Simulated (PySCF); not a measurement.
Cartesian coordinates in Å; atom numbers follow the order of the lines, from 1:
```xyz
6

B     0.582    1.012    0.001
H     1.788    0.992    0.053
H    -0.041    2.046   -0.041
N    -0.118   -0.204   -0.012
C    -0.714   -1.242   -0.005
S    -1.496   -2.603    0.004
```

All values are calculated (PySCF): PBE0-D3(BJ)/def2-SVP geometry, GIAO PBE0/pcSseg-1 shieldings. Fast rotation and ring inversion assumed for equivalent nuclei, no solvent, relativity neglected, single conformer.

Shifts are taken against calculated references (same method and geometry level): 13C (σ = 184.41 ppm), 1H (σ = 31.27 ppm) vs TMS; 11B (σ = 100.73 ppm) vs BF3·OEt2; 15N (σ = 265.67 ppm) against NH3; 33S (σ = 495.66 ppm) against CS2.

```csv
atoms,nucleus,count,δ (ppm)
B1,11B,1,?
N4,15N,1,170.1
S6,33S,1,-70
H2/H3,1H,2,?
C5,13C,1,165.5
```

Q: Complete the table.

A: 
- H2/H3: 5.61 ppm, hydrogen on a boron bonded to N
- B1: 49.1 ppm, boron bonded to N, 2 H

Hydrogens on boron are broadened and split by 11B (spin 3/2, 80 %) and 10B (spin 3). Shifts are as computed. Against solution values, carbons near 30 ppm lie about +2 ppm off and those near 130 ppm about +5 ppm. Of 1211 compounds with measured shifts, 218 miss one by over three times the rms of a fit or turn the order of signals round; such compounds aren't used in these exercises. Experimental scales use liquid or dissolved standards, which lie at an offset from isolated NH3 (liquid NH3: subtract about 20 ppm). Unscaled 15N shifts of sp2 nitrogen come out 20 to 40 ppm too high even then.

The PBE0/pcSseg-1 NMR shielding run behind this (6 atoms in its input) took 3.4 s of wall time on one thread (processor not recorded).
